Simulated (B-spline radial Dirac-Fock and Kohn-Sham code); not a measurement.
## Compton profile of Hs⁶²⁺

System: hassium as Hs⁶²⁺ in the configuration [Kr] 4d10 (predicted ground configuration).

Input file task.json (cfg lists n, l and occupation; rrms is the nuclear radius in fm):

```json
{"items": [{
  "Z": 108,
  "q": 62,
  "cfg": [[1, 0, 2], [2, 0, 2], [2, 1, 6], [3, 0, 2], [3, 1, 6], [3, 2, 10], [4, 0, 2], [4, 1, 6], [4, 2, 10]],
  "A": 269,
  "rrms": 5.9666,
  "do": ["scatter"],
  "s": [0.0, 0.05, 0.1, 0.15, 0.2, 0.25, 0.3, 0.35, 0.4, 0.45, 0.5, 0.6, 0.7, 0.8, 0.9, 1.0, 1.1, 1.2, 1.4, 1.6, 1.8, 2.0, 2.5, 3.0, 3.5, 4.0, 5.0, 6.0],
  "pz": [0, 0.1, 0.2, 0.3, 0.4, 0.5, 0.6, 0.8, 1.0, 1.2, 1.4, 1.6, 1.8, 2.0, 2.5, 3.0, 4.0, 5.0, 7.0, 10.0, 15.0, 20.0, 30.0, 40.0, 60.0, 100.0],
  "hv_scatter": [2000, 5000, 8047.8, 17479.3, 50000, 100000, 200000, 500000]
}]}
```

Run with: `python xray_run.py task.json out`

These are calculated numbers from a radial atomic solver; the model is the impulse approximation on Dirac-Fock orbitals of the configuration average with a finite nucleus. pz is in atomic units of momentum; subshell profiles are per electron, for a selection of subshells; open shells are spread over both j values by their weights.

```csv
pz,J total,J 2p1/2,J 3s1/2,J 3p3/2,J 4d5/2
0,1.478,0.00958,0.0449,0.0304,0.0416
0.8,1.474,0.00958,0.0446,0.0304,0.0416
1,1.471,0.00958,0.0444,0.0304,0.0416
1.2,1.468,0.00958,0.0442,0.0304,0.0416
1.4,1.465,0.00958,0.0440,0.0304,0.0416
1.6,1.461,0.00958,0.0437,0.0304,0.0416
1.8,1.456,0.00958,0.0435,0.0304,0.0416
2,1.450,0.00958,0.0431,0.0304,0.0416
2.5,1.434,0.00958,0.0422,0.0303,0.0416
3,1.414,0.00958,0.0411,0.0303,0.0415
4,1.362,0.00958,0.0383,0.0301,0.0412
5,1.292,0.00958,0.0351,0.0297,0.0404
7,1.113,0.00957,0.0278,0.0282,0.0360
10,0.8142,0.00953,0.0173,0.0237,0.0231
15,0.4817,0.00935,0.00649,0.0134,0.00577
20,0.3255,0.00896,0.00362,0.00561,0.00258
30,0.1608,0.00757,0.00315,0.00148,0.00192
40,0.08350,0.00575,0.00162,0.00138,0.000740
60,0.02869,0.00278,0.000203,0.000636,7.98e-05
100,0.007401,0.000608,9.71e-05,6.99e-05,1.98e-06
```

J(0) = 1.478. The 4d5/2 subshell gives the largest part, 17 %.

Mean momentum ⟨p⟩ by subshell (a.u.): 1s1/2 159, 2s1/2 56.1, 2p1/2 71.7, 2p3/2 50.1, 3s1/2 26.9, 3p1/2 31.8, 3p3/2 25.6, 3d3/2 30.5, 3d5/2 29.0, 4s1/2 15.7, 4p1/2 17.6, 4p3/2 15.3, 4d3/2 17.3, 4d5/2 16.7.
